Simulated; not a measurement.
`C[Si](C)(F)C#N` + HCl → `C[Si](F)(Cl)C#N` + CH₄ at 500 K and 1 bar (ligand exchange at the Si–C bond).

Computed with an electronic-structure code on PBE0-D4/def2-TZVP structures; ΔE is electronic, products minus reactants. CCSD(T)/CBS adds triple-zeta CCSD(T) − MP2 to the extrapolated MP2 energy (def2 sets, frozen cores). This one scheme is used for every species.

```
          species  CCSD(T)/CBS energy (Eh)  H − E (kJ/mol)  S (J/(mol·K))
 `C[Si](C)(F)C#N`               -561.44132           279.0          446.3
              HCl               -460.38127            32.5          201.9
`C[Si](F)(Cl)C#N`               -981.39630           181.3          429.0
              CH₄                -40.46206           135.6          206.8
```

H − E and S are ideal-gas, rigid-rotor, harmonic terms from PBE0-D4/def2-TZVP, for one conformer and one mirror image of each species. 1 Eh = 2625.50 kJ/mol, R = 8.31446 J/(mol·K).

By hand: ΔE, ΔH, ΔS and ΔG.

ΔE = (-981.39630) + (-40.46206) − (-561.44132) − (-460.38127) = -0.03577 Eh = -93.9 kJ/mol. Δ(H − E) = 181.3 + 135.6 − 279.0 − 32.5 = 5.4, so ΔH = -88.5 kJ/mol. ΔS = 429.0 + 206.8 − 446.3 − 201.9 = -12.4 J/(mol·K). ΔG = -88.5 − 500 × (-12.4)/1000 = -82.3 kJ/mol.

By hand: the equilibrium constant, and the temperature at which ΔG would vanish if ΔH and ΔS stayed fixed.

log₁₀ K = −ΔG/(RT ln 10) = 8.6. ΔG = 0 at ΔH/ΔS = 7137 K, far beyond where these terms or the molecules hold.

The number of gas molecules stays the same, so ΔS is small and ΔH decides. A doubt of 5 kJ/mol in ΔE shifts log₁₀ K by 0.5 here. Other conformers and mirror images would add mixing entropy, several J/(mol·K) or more a flexible species. These are equilibria of isolated gas molecules and say nothing of rates. Largest T1 diagnostic: 0.012 (customary marks: 0.02 for closed shells, 0.045 for open ones).

Wall-clock times of runs on species here (2 to 12 atoms): PBE0-D4/def2-TZVP relaxation (4 runs), 0.65 to 35 s each on 2 to 4 threads, plus one NVIDIA H100 GPU for one of the runs; PBE0-D4/def2-TZVP vibrational analysis (4 runs), 1.5 s to 3.7 min each on 2 to 4 threads, plus one NVIDIA H100 GPU for one of the runs. They ran on AMD EPYC 7R13 or Arm Neoverse V1 (where recorded). Some hosts and some GPUs were shared, and the program was a development build.
